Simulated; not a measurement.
`[CH3][SnH]([AlH2])[SiH3]` + `C=C[SiH2]S` → `C=C[SiH2][S][AlH2]` + `[CH3][SnH2][SiH3]`  (cleavage of the Al–Sn bond)

Program: an electronic-structure code. Geometries: PBE0-D4/def2-TZVP. ΔE: electronic, gas phase. CCSD(T)/CBS adds triple-zeta CCSD(T) − MP2 to the extrapolated MP2 energy (def2 sets, frozen cores). DFT in def2-TZVPP. B3LYP here is the variant with VWN-RPA as its local correlation; programs differ in this. def2 core potentials past Kr. For Sn outer-core shells are correlated without core-valence functions, which leaves a few kJ/mol of doubt a bond. One conformer a species, not always the lowest.

| level | ΔE (kJ/mol) | difference from CCSD(T)/CBS |
| --- | --- | --- |
| ωB97X-V | -85.4 | -3.9 |
| ωB97M-V | -87.3 | -5.8 |
| PBE0 | -76.2 | 5.3 |
| B3LYP | -75.2 | 6.3 |
| HF/def2-TZVPP | -83.0 | -1.5 |
| MP2/def2-TZVPP | -86.3 | -4.8 |
| SCS-MP2/def2-TZVPP | -84.4 | -2.9 |
| MP2/def2-QZVPP | -85.8 | -4.3 |
| SCS-MP2/def2-QZVPP | -84.2 | -2.7 |
| MP2/CBS(def2) | -85.3 | -3.8 |
| CCSD(T)/CBS | -81.5 | 0 |

Largest T1 diagnostic among the species: 0.012.

From PBE to PBE0 (25 % exact exchange), in def2-TZVPP and without D4, ΔE moves by −3.8 kJ/mol. The D4 term adds −6.7 kJ/mol with B3LYP and −3.3 kJ/mol with PBE0; it sums over pairs of atoms, weighted by their polarisabilities, and B3LYP, whose exchange is more repulsive, gets the larger term.

CCSD(T)/CBS has its own doubt, a few kJ/mol and more with outer-core shells, so smaller differences from it don't rank the levels.

Wall times of runs on species here (10 to 13 atoms): PBE0-D4/def2-TZVPP single point (4 runs), 2.7 to 4.7 s each; wB97M-V/def2-TZVPP single point (4 runs), 11 to 18 s each; PBE0-D4/def2-TZVP relaxation (4 runs), 16 to 72 s each; PBE0-D4/def2-TZVP vibrational analysis (3 runs), 2 to 3.9 min each. They ran on 2 to 4 threads of Arm Neoverse V1 or Intel Xeon Platinum 8488C (where recorded). Some hosts were shared, so the times are rough. The program was a development build.
